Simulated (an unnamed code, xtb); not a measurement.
**Relative energy of two structures of CH6InSi2+**

Structure I: a singlet given by its coordinates. Structure II: a singlet given by its coordinates. Both are gas-phase species (loosely bound parts included), relaxed with B3LYP-D3(BJ)/def2-SVP.

I (Å):

```xyz
10

C    -0.5779   -0.6747   -0.7420
In    0.7446    1.5977    3.6837
Si   -0.5886   -1.3645    0.9862
Si    1.1060   -1.2579    2.4003
H    -1.2266    0.2147   -0.8120
H    -0.9942   -1.4312   -1.4302
H     0.4377   -0.4196   -1.0768
H    -1.9428   -1.6127    1.5468
H     2.4616   -1.2284    1.7876
H     0.9692   -2.1197    3.6058
```

Close contacts (Å): C1–Si3 1.86, In2–Si4 3.15, Si3–Si4 2.21, C1–H5 1.10, C1–H6 1.10, C1–H7 1.10, Si3–H8 1.49, Si4–H9 1.49, Si4–H10 1.49.

II (Å):

```yaml
atoms:
  - { symbol: C, position_ang: [-1.3521, -1.1627, 0.7097] }
  - { symbol: In, position_ang: [-3.1470, 0.5342, -0.3015] }
  - { symbol: Si, position_ang: [1.9337, -0.1117, -0.3596] }
  - { symbol: Si, position_ang: [0.0087, -1.4647, -0.3505] }
  - { symbol: H, position_ang: [3.0965, -0.9964, -0.0929] }
  - { symbol: H, position_ang: [1.7272, 0.8967, 0.7127] }
  - { symbol: H, position_ang: [-0.1848, -2.5181, -1.3809] }
  - { symbol: H, position_ang: [-1.2137, -0.5234, 1.5929] }
  - { symbol: H, position_ang: [-2.1398, -1.9226, 0.8165] }
  - { symbol: H, position_ang: [2.0167, 0.5185, -1.7043] }
```

Close contacts (Å): C1–In2 2.67, C1–Si4 1.75, Si3–Si4 2.35, C1–H8 1.10, C1–H9 1.10, Si3–H5 1.49, Si3–H6 1.49, Si3–H10 1.49, Si4–H7 1.49.

Q: Which of the two would you expect CCSD(T)/def2-SVP + ΔMP2/def2-TZVPP electronic energies to favour?

A: Too close to call at this level: CCSD(T)/def2-SVP + ΔMP2/def2-TZVPP gives E(II) − E(I) = +2.36 kJ/mol.

How the difference moves with the method:

| level | geometry | E(II) − E(I) (kJ/mol) | departure from the last row (kJ/mol) | job, with rough time for the two |
| --- | --- | --- | --- | --- |
| B3LYP-D3(BJ)/def2-SVP | B3LYP-D3(BJ)/def2-SVP | +14.99 | +12.63 | optimisation, 3 min |
| HF/def2-SVP | B3LYP-D3(BJ)/def2-SVP | +0.12 | −2.25 | part of the CCSD(T) run |
| MP2/def2-SVP | B3LYP-D3(BJ)/def2-SVP | +3.77 | +1.41 | part of the CCSD(T) run |
| CCSD(T)/def2-SVP | B3LYP-D3(BJ)/def2-SVP | +8.66 | +6.29 | single point |
| CCSD(T)/def2-SVP + ΔMP2/def2-TZVPP | B3LYP-D3(BJ)/def2-SVP | +2.36 |  | single point, 46 s |

The largest departure from CCSD(T)/def2-SVP + ΔMP2/def2-TZVPP is that of B3LYP-D3(BJ)/def2-SVP, 12.63 kJ/mol. Levels run at GFN2-xTB geometries aren't shown. The last row adds to CCSD(T) the change of the MP2 difference between the two basis sets, here −6.29 kJ/mol.

With harmonic frequencies from B3LYP-D3(BJ)/def2-SVP (ideal gas, rigid rotor, one conformer each, 298.15 K, 1 atm): on the last row, ΔE + ΔZPE = −3.66 kJ/mol. A mode under 50 cm⁻¹ makes harmonic enthalpies and free energies unreliable, so none is given.

The correlated steps freeze 15 core orbitals; the filled d shell of In is correlated, in a basis made for valence electrons. Atoms past krypton carry core potentials in the def2 sets and no spin–orbit term is included. Programs: unnamed code; the last row on 2 threads of Intel(R) Xeon(R) Platinum 8259CL CPU @ 2.50GHz (Skylake/Cascade Lake) on a shared host.
